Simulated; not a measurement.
The numbers below are computed, except where a source is named.
Excited configurations of Ra: one electron is placed in a higher orbital outside [Rn] 7s1. The ground configuration is [Rn] 7s2. Code: a radial shooting solver on a logarithmic mesh with Libxc functionals. Model: scalar-relativistic Kohn-Sham, BLYP, spin-polarised, spherical densities, finite nucleus; open shells are filled with parallel spins first (spin-orbit coupling, left out, can overturn this in heavy ions); Fermi nuclear charge, rms radius 5.7211 fm. Excitation = E - E(ground); binding = E(ion) - E, where the ion is the core of charge +1; n* = 1/sqrt(2 binding) in atomic units, and the quantum defect is n - n*.

outer orbital	excitation (eV)	binding (eV)	quantum defect	eigenvalue (eV)	<r> (bohr)
6d	1.723	3.541	4.040	-1.172	4.475
7p	2.119	3.145	4.920	-1.592	6.450
7d	3.923	1.341	3.814	-0.640	12.76

The Delta-SCF ionisation energy is 5.263 eV (NIST Atomic Spectra Database: 5.278 eV, measured). Self-interaction in the functional shifts the binding energies and quantum defects, so they are the method's values and not measured ones.

Cost: 5 timed runs behind this took 0.34 to 0.67 s of wall time each (median 0.36 s), on one thread (processor not recorded).
